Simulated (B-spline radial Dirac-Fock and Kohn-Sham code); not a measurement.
Elastic scattering of 5.4 keV electrons by atomic protactinium

The computed values come from an atomic code on a B-spline grid: relativistic (Dirac) partial waves in the static field of the Dirac-Fock atom with Furness-McCarthy exchange, without polarisation or absorption potentials.

```csv
θ (°),dσ/dΩ (a₀²/sr),Sherman function
5,46.7,0.000
10,6.41,-0.001
15,1.95,-0.005
20,0.872,-0.006
25,0.464,0.001
30,0.276,0.018
35,0.180,0.037
40,0.124,0.046
45,0.0896,0.034
50,0.0671,-0.002
55,0.0528,-0.057
60,0.0439,-0.109
65,0.0384,-0.138
70,0.0350,-0.129
75,0.0327,-0.086
80,0.0306,-0.018
85,0.0283,0.061
90,0.0255,0.143
95,0.0221,0.223
100,0.0183,0.293
105,0.0146,0.342
110,0.0113,0.337
115,0.00916,0.227
120,0.00857,-0.004
125,0.00999,-0.227
130,0.0137,-0.322
135,0.0197,-0.317
140,0.0279,-0.274
145,0.0378,-0.224
150,0.0488,-0.179
155,0.0601,-0.139
160,0.0710,-0.105
165,0.0805,-0.075
170,0.0879,-0.048
175,0.0926,-0.024
```

The total elastic cross section is 6.62 a₀², the first transport cross section 0.446 a₀² and the second, weighted with (3/2) sin²θ, 0.562 a₀². The mean deflection is ⟨1 − cos θ⟩ = 0.0674, and 2.4 % of the collisions scatter beyond 90°.

On this grid of angles the cross section has a minimum near 120°.

Phase shifts modulo π (rad) for κ = −1 to −5: -0.589, 0.575, -0.981, 0.897, -0.045.
